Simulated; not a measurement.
Program: an electronic-structure code.

Input file:

```yaml
crystal:
  periodic: [false, false, false]
  atoms:
    - { symbol: Si, position_ang: [-0.022383, -0.03252, -0.043208] }
    - { symbol: H, position_ang: [-0.491879, 0.155228, 1.344182] }
    - { symbol: F, position_ang: [1.583067, 0.229412, -0.254854] }
    - { symbol: O, position_ang: [-0.74848, 1.130708, -1.107674] }
    - { symbol: C, position_ang: [-2.149909, 1.366242, -0.741451] }
    - { symbol: H, position_ang: [-2.313484, 1.566478, 0.349624] }
    - { symbol: H, position_ang: [-2.490506, 2.269198, -1.299708] }
    - { symbol: H, position_ang: [-2.834625, 0.525776, -1.028871] }
    - { symbol: O, position_ang: [-0.226688, -1.681367, -0.544869] }
    - { symbol: C, position_ang: [-1.444809, -2.257929, 0.035117] }
    - { symbol: H, position_ang: [-1.565082, -2.072874, 1.134491] }
    - { symbol: H, position_ang: [-2.386035, -1.905704, -0.463403] }
    - { symbol: H, position_ang: [-1.391185, -3.361946, -0.112578] }
basis:
  gaussian: { orbitals: STO-3G }
hamiltonian:
  xc: pbe
md:
  timestep: 0.25
  n_steps: 25
  ensemble: nve
  temperature: 300.0
  initial_velocities: maxwell_boltzmann
  seed: 554416
  friction: 0.05
  temperature_schedule: [{ n_steps: 10, end_temperature: 100.0 }]
```

Launched with:

```bash
$ dft run input.yaml --threads 1 --pin off --max-ram 2048MiB --backend cpu --events-out ev --progress --plain --runs-dir out
```

Question: Does this input run?

Answer: The input was rejected before any iteration.

```
Error: invalid value for `md.friction`: only applies to ensemble: nvt_langevin or npt_langevin — drop it or switch ensemble
```

Cost: the PBE/STO-3G dynamics run behind this (13 atoms in its input) lasted 0.04 s of wall time on one thread of Arm Neoverse N1. The host was shared, so the time is rough. The program was a development build.
